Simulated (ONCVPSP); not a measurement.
## Am (Z = 95): one change to an ONCV potential, before and after

Am (Z = 95), optimised norm-conserving Vanderbilt (ONCV), made with ONCVPSP 4.0.1 (LDA (Perdew-Zunger), scalar-relativistic). Core [Xe] 4f14 5d10, reference 5f7 6s2 6p6 7s1.75 7p0.25. Waves: 6s+7s: rc 2.00 bohr, ncon 5, nbas 10, qcut 5.2 1/bohr, 3 projectors, debl 3.9 Ha; 6p+7p: rc 2.85 bohr, ncon 3, nbas 7, qcut 5.4 1/bohr, 2 projectors; d scattering state at 0.17 Ha: rc 2.55 bohr, ncon 4, nbas 9, qcut 3.7 1/bohr, 2 projectors, debl 2.3 Ha; 5f: rc 1.65 bohr, ncon 4, nbas 9, qcut 9.5 1/bohr, 2 projectors, debl 0.4 Ha. Local part: polynomial inside 1.30 bohr (lpopt 5, dvloc0 2 Ha). Core correction: Teter function, fcfact 5.25, rcfact 1.75.

In the d channel the program set the typed energies aside and used 0.050, 2.350 Ha.

All-electron outer shells of the reference configuration (LDA (Perdew-Zunger), scalar-relativistic, ld1.x):

| shell | level (eV) | outermost node (bohr) | outermost maximum (bohr) |
| --- | --- | --- | --- |
| 5d | -111.61 | 0.41 | 0.75 |
| 6s | -51.50 | 0.73 | 1.26 |
| 6p | -23.45 | 0.83 | 1.52 |
| 7s | -4.35 | 1.66 | 3.39 |
| 5f | -3.10 | 0.41 | 0.96 |
| 7p | -1.23 | 2.14 | 5.06 |

Change: s: qcut 3.9; p: qcut 4.1; d: qcut 2.8; f: qcut 7.2.

Cutoffs: the cutoffs (Ha) at which the residual kinetic energy of the hardest occupied pseudo-wave falls to 1 and 0.1 mHa per electron; they do not see the model core or the augmentation charge, which bear on the density cutoff. Errors are all-electron minus pseudo energies relative to the spin-unpolarised reference configuration.

Task: Predict the effect on cutoff, ghosts and configuration errors.

Result: The potential gets harder (39 Ha and 44 Ha → 115 Ha and 134 Ha); the errors of the 3 common tests hardly move; neither file shows a bound ghost.

| quantity | base | changed |
| --- | --- | --- |
| cutoff, loose | 39 Ha | 115 Ha |
| cutoff, tight | 44 Ha | 134 Ha |
| loose cutoff by channel | s 12 Ha, p 5.3 Ha, f 39 Ha | s 59 Ha, p 5.5 Ha, f 115 Ha |
| bound ghosts | none | none |
| GHOST(+) flags under 300 eV | p at 46.0 eV, s at 57.2 eV | p at 38.1 eV, s at 136.6 eV |
| tests with a reliable result | 3 of 4 | 3 of 4 |
| error for 5f7 6s2 6p6 7s2 7p0, meV [ΔE -0.77 eV] | +0.5 | +0.5 |
| error for 5f7 6s2 6p6 7s1 7p0, meV [ΔE 5.87 eV] | -4.7 | -4.5 |
| error for 5f7 6s2 6p6 7s0 7p0, meV [ΔE 18.01 eV] | -17 | -16 |
| s: phases at 2.03 bohr within 0.05 rad from the reference energy up to (Ha; the scan ends near 5) | to the end of the scan | to the end of the scan |
| p: phases at 2.89 bohr within 0.05 rad from the reference energy up to (Ha; the scan ends near 5) | 1.5 | 1.3 |
| d: phases at 2.59 bohr within 0.05 rad from the reference energy up to (Ha; the scan ends near 5) | 4.7 | to the end of the scan |
| f: phases at 1.67 bohr within 0.05 rad from the reference energy up to (Ha; the scan ends near 5) | to the end of the scan | to the end of the scan |
| rms error of d²Exc/dni dnj with the model core, mHa | 2.41 | 2.61 |

The phases are scanned on a grid, which can step over a narrow ghost, so a range of agreement may be shorter than given.

Time and hardware: of two timed runs behind this, the shorter needed 6.3 s of wall time and the longer 6.4 s, on one thread (processor not recorded).
